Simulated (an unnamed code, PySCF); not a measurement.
Reaction 2 R1 → P1, each structure at its B3LYP-D3(BJ)/def2-TZVP stationary point, reached from a drawn start (curvature not checked).
R1: H2 (SMILES [H][H]), charge 0, multiplicity 1.
P1, H4 (SMILES [H][H].[H][H]) (charge 0, multiplicity 1):
| atom | x (Å) | y (Å) | z (Å) |
|---|---|---|---|
| H | -1.8594 | 0.0000 | -0.3719 |
| H | -1.8594 | 0.0000 | 0.3719 |
| H | 1.8594 | 0.0000 | -0.3719 |
| H | 1.8594 | 0.0000 | 0.3719 |

P less R. No zero-point or thermal terms. One arrangement of each flexible species, with no search for the lowest. No counterpoise correction.

Programs: unnamed code (Gaussian orbitals); PySCF for the D3/D4 terms. No computed number here is a measurement.

```csv
level,reaction energy (kcal/mol)
HF/aug-cc-pVTZ,0.04
PBE-D3(BJ)/def2-TZVPPD,-0.12
BLYP/def2-TZVPPD,0.13
revPBE-D3(BJ)/def2-TZVPPD,-0.10
r2SCAN-D4/def2-TZVPPD,0.07
B97M-V/def2-TZVPPD,-0.05
PBE0-D3(BJ)/def2-TZVPPD,(withheld)
BHLYP-D4/def2-TZVPPD,(withheld)
CCSD(T)/aug-cc-pVQZ,(withheld)
```

### Question
What belongs in the gaps?

### Answer

- PBE0-D3(BJ)/def2-TZVPPD, reaction energy (kcal/mol): -0.09
- BHLYP-D4/def2-TZVPPD, reaction energy (kcal/mol): -0.01
- CCSD(T)/aug-cc-pVQZ, reaction energy (kcal/mol): -0.03

The unnamed code is a quantum-chemistry and plane-wave program.
